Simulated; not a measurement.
Lr10+, configuration [Rn] 5f7 (the NIST ground configuration). Method: Dirac Kohn-Sham, BLYP, spin-unpolarised, spherical densities, point nucleus; open shells fill j = l - 1/2 first; computed with a radial shooting solver on a logarithmic mesh with Libxc functionals.

Normalised radial functions P(r) = r R(r) (large component), r in bohr:

```
   r/bohr * 5d5/2, o 6s1/2, + 6p1/2 (the largest magnitude, 1.37, reaches the edge; | marks zero, & curves that meet)
 0.001773                             *+ o
 0.002365                             *+ o
 0.003129                             *+ o
 0.004173                             * + o
 0.005566                             * +o
 0.007423                             *  &
 0.009822                             *o  +
   0.0131                             o*  +
  0.01747                          o  |*   +
   0.0233                         o   | *  +
  0.03083                        o    |  +*
  0.04113                          o  +      *
  0.05485                          +  |o        *
  0.07316                       +     |     o     *
   0.0968                       +     |      o  *
   0.1291                             +o*
   0.1722                    * o      |       +
   0.2297             *      o        |       +
   0.3039                   *       + | o
   0.4053                 +           |       *    o
   0.5406                    +        |       o                *
    0.721                  o          |       +                  *
    0.954      o                      |                *   +
    1.272         o                   |      *             +
    1.697                    o        |*         +
    2.263                           o *  +
    2.995                             &
    3.994                             &
```

5d5/2: eigenvalue -328.99 eV, 2 radial nodes at r = 0.137, 0.362 bohr, <r> = 0.695 bohr, 90 % of the charge inside 1.00 bohr. 6s1/2: eigenvalue -229.55 eV, 5 radial nodes at r = 0.0123, 0.0523, 0.135, 0.294, 0.618 bohr, <r> = 1.07 bohr, 90 % of the charge inside 1.49 bohr. 6p1/2: eigenvalue -198.59 eV, 4 radial nodes at r = 0.0426, 0.128, 0.293, 0.638 bohr, <r> = 1.14 bohr, 90 % of the charge inside 1.60 bohr.

Timing: the calculation behind this took 0.27 s of wall time on one thread (processor not recorded).
